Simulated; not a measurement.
A made-up structure of CHOSSi (charge -1), singlet:

```
5
angstrom
O 1.1171 1.5680 0.2530
C 0.3429 0.3113 0.0572
Si -0.4128 -1.2025 -0.3008
S -1.4812 -3.0280 -0.5308
H 0.4340 2.3512 0.5213
```

It is relaxed with PBE-D4/def2-SVPD and then PBE0-D4/def2-TZVPD. Atoms count as bonded within 1.22 times the sum of their covalent radii (H–H: 0.88 Å). The end point is not checked to be a true minimum.

(1) Does its bonding change? (Judge from chemistry; the calculation decides.)

Answers

(1) The calculation gives: No: no bond forms or breaks.

Where it ends: The first stage lowers the energy by 1.18 eV in 10 steps. It ends as CHOSSi ([OH][C][Si][S]), total charge -1:
| atom | x (Å) | y (Å) | z (Å) |
| --- | --- | --- | --- |
| O1 | 1.0075 | 1.3846 | 0.2870 |
| C2 | 0.3381 | 0.2303 | 0.2281 |
| Si3 | -0.4374 | -0.9615 | -0.6903 |
| S4 | -1.2909 | -2.7554 | -0.2755 |
| H5 | 0.3827 | 2.1020 | 0.4507 |

Labels in which every atom is bracketed show which atoms are joined, not bond orders.

For scale, one of the runs: PBE0-D4/def2-TZVPD relaxation, 175 basis functions, launched by `dft run in.yaml --threads 2 --pin off --events-out ev --progress --plain --max-ram 4352MiB`. The run took about 39 s on 2 CPU threads of an Arm Neoverse V2 (shared host).
